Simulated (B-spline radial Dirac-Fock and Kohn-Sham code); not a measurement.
**Photoemission from Ra at 3450 eV, detector at θ = 45°, φ = 0°**

System: the free radium atom in the configuration 1s2 2s2 2p6 3s2 3p6 3d10 4s2 4p6 4d10 4f14 5s2 5p6 5d10 6s2 6p6 7s2. Model: Dirac-Hartree-Slater photoionisation with a Latter tail; cross sections with all multipoles, angular parameters from the dipole term and its interference with E2. Program: a B-spline atomic structure program. Thresholds are tabulated edges, those marked * orbital energies of the model. For linearly polarised light dσ/dΩ = σ/(4π) [1 + β P₂(cos θ) + (δ + γ cos²θ) sin θ cos φ], with θ from the polarisation vector and φ the angle between the beam and the projection of the electron momentum on the plane normal to the polarisation. The dipole factor is 1 + βP₂ and the non-dipole term is the rest of the bracket. Open shells are filled statistically over j.

The run's input, task.json:

```json
{"items": [{
  "Z": 88,
  "q": 0,
  "cfg": [[1, 0, 2], [2, 0, 2], [2, 1, 6], [3, 0, 2], [3, 1, 6], [3, 2, 10], [4, 0, 2], [4, 1, 6], [4, 2, 10], [4, 3, 14], [5, 0, 2], [5, 1, 6], [5, 2, 10], [6, 0, 2], [6, 1, 6], [7, 0, 2]],
  "A": 226,
  "rrms": 5.7211,
  "do": "xps",
  "hv": [77.1, 79.5, 80.9, 101.0, 150, 266.0, 268.0, 300, 313.0, 370.0, 400, 538.0, 543.0, 601.0, 1250.0, 1253.6, 1486.9, 1520.0, 1970.0, 2350.0, 3450.0, 6000, 6890.0, 7410.0, 7840.0, 9251.7, 10700.0, 11600.0, 12600.0, 15000],
  "edges": {"K": 103922.0, "L1": 19237.0, "L2": 18484.0, "L3": 15444.0, "M1": 4822.0, "M2": 4490.0, "M3": 3792.0, "M4": 3248.0, "M5": 3105.0, "N1": 1208.0, "N2": 1058.0, "N3": 879.0, "N4": 636.0, "N5": 603.0, "N6": 299.0, "N7": 299.0, "O1": 254.0, "O2": 200.0, "O3": 153.0, "O4": 68.0, "O5": 68.0}
}]}
```

Command: `python xray2_run.py task.json out`

```
subshell  threshold (eV)  σ (kb)     β      γ       δ  dipole factor  non-dipole term  dσ/dΩ (kb/sr)
   3d3/2          3248.0     187  0.38  -0.15  -0.031          1.095           -0.074           15.2
   3d5/2          3105.0     261  0.63  -0.24  -0.040          1.158           -0.112           21.8
      4s          1208.0    9.03  1.81   0.56  -0.002          1.452           +0.196           1.18
   4p1/2          1058.0    11.3  1.63   0.21  -0.005          1.408           +0.071           1.33
   4p3/2           879.0    27.1  1.61   0.03   0.000          1.403           +0.011           3.05
   4d3/2           636.0    30.2  1.35   0.02   0.034          1.337           +0.032           3.29
   4d5/2           603.0    41.7  1.36   0.08   0.030          1.340           +0.048           4.61
   4f5/2           299.0    15.5  1.06   0.62   0.149          1.265           +0.324           1.96
   4f7/2           299.0    19.4  1.04   0.64   0.150          1.259           +0.332           2.46
      5s           254.0    2.42  1.83   0.35  -0.003          1.457           +0.123          0.304
   5p1/2           200.0    2.75  1.71   0.08  -0.009          1.428           +0.021          0.317
   5p3/2           153.0    6.11  1.69  -0.02   0.000          1.422           -0.008          0.687
   5d3/2           68.00    5.06  1.42   0.09   0.034          1.355           +0.057          0.568
   5d5/2           68.00    6.90  1.40   0.15   0.031          1.350           +0.074          0.782
      6s          38.98*   0.473  1.83   0.32  -0.003          1.458           +0.110         0.0590
   6p1/2          24.33*   0.447  1.72   0.06  -0.009          1.431           +0.015         0.0514
   6p3/2          18.06*   0.915  1.70  -0.03   0.001          1.425           -0.010          0.103
      7s           4.55*  0.0448  1.83   0.31  -0.003          1.458           +0.108        0.00559
```

Values without a named source are computed, but for edge energies of neutral atoms, which are taken from tables.
